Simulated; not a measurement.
Born–Oppenheimer molecular dynamics of CH10FNSi (14 atoms, charge 0, multiplicity 1). It starts from a rough guess of a transition structure, not a stationary point.

The calculation used UKS PBE/6-31G.

- ensemble: NVE (velocity Verlet)
- time step: 0.5 fs
- steps asked: 150
- starting velocities drawn for: 600 K
- seed: 705367

First frame:

```xyz
14
Properties=species:S:1:pos:R:3
Si -1.509 -0.114 -0.167
C 0.069 -0.015 1.322
H -1.179 -0.999 -1.283
H -2.291 -1.088 0.654
H -2.322 1.080 -0.015
H 0.624 0.717 -1.403
F -0.493 1.164 -1.329
H 0.789 -0.206 0.136
N 1.587 -0.076 -0.930
H 0.708 0.858 1.463
H 0.550 -0.927 1.683
H -0.717 0.147 2.064
H 1.722 -0.919 -1.462
H 2.463 0.378 -0.734
```

What does the run give?

All steps were run.

* steps done: 150
* time covered: 75 fs
* mean temperature over the second half: 1247 K
* spread of the potential energy over the second half: 13.6 meV per atom
* mean potential energy of the second half above the start: -71.9 meV per atom

The conserved energy stayed within 1.3 meV per atom of its start (net change 0.1 meV per atom), so the integration is sound. The system heated up, since it started high on the potential surface and ran downhill. A run of 0.075 ps of so small a system gives no equilibrium averages. The orbitals stay closed-shell, which can raise the energy where a bond breaks towards radicals; this wasn't checked here. Limits of this set-up: no polarisation functions.

What happens to the structure?

The step under study would form Si1–F7, H6–N9, C2–H8 and break Si1–C2, H6–F7, H8–N9. These pairs go: Si1–F7 2.00 → 3.92 Å, H6–N9 1.33 → 1.83 Å, C2–H8 1.40 → 4.57 Å, Si1–C2 2.17 → 1.92 Å, H6–F7 1.21 → 1.03 Å, H8–N9 1.34 → 1.01 Å. In the last frame they stand as before the step (other bonds may differ from the relaxed reactants and products). It ends as CH6Si + FH + H3N. Pairs count as bonded within 1.25 times the sum of covalent radii (0.12 Å more for H–H). The details hang on the random start.

How do temperature and energy run in time?


```json
{"time (fs)": "0.0", "T (K)": "600", "potential energy less start (eV)": "0.000", "conserved less start (meV/atom)": "0.00"}
{"time (fs)": "6.0", "T (K)": "626", "potential energy less start (eV)": "-0.030", "conserved less start (meV/atom)": "0.71"}
{"time (fs)": "12.0", "T (K)": "868", "potential energy less start (eV)": "-0.414", "conserved less start (meV/atom)": "0.14"}
{"time (fs)": "18.0", "T (K)": "1234", "potential energy less start (eV)": "-0.995", "conserved less start (meV/atom)": "-0.87"}
{"time (fs)": "24.0", "T (K)": "1189", "potential energy less start (eV)": "-0.913", "conserved less start (meV/atom)": "-0.01"}
{"time (fs)": "30.0", "T (K)": "1372", "potential energy less start (eV)": "-1.197", "conserved less start (meV/atom)": "0.00"}
{"time (fs)": "36.0", "T (K)": "1433", "potential energy less start (eV)": "-1.302", "conserved less start (meV/atom)": "-0.69"}
{"time (fs)": "42.0", "T (K)": "1150", "potential energy less start (eV)": "-0.854", "conserved less start (meV/atom)": "-0.13"}
{"time (fs)": "48.0", "T (K)": "1296", "potential energy less start (eV)": "-1.082", "conserved less start (meV/atom)": "-0.12"}
{"time (fs)": "54.0", "T (K)": "1131", "potential energy less start (eV)": "-0.819", "conserved less start (meV/atom)": "0.26"}
{"time (fs)": "60.0", "T (K)": "979", "potential energy less start (eV)": "-0.579", "conserved less start (meV/atom)": "0.61"}
{"time (fs)": "66.0", "T (K)": "1128", "potential energy less start (eV)": "-0.818", "conserved less start (meV/atom)": "0.13"}
{"time (fs)": "72.0", "T (K)": "1422", "potential energy less start (eV)": "-1.282", "conserved less start (meV/atom)": "-0.48"}
```

The run took 11 min on 1 thread of Intel(R) Xeon(R) Platinum 8375C CPU @ 2.90GHz (Ice Lake) (shared host), peak memory 0.15 GiB.
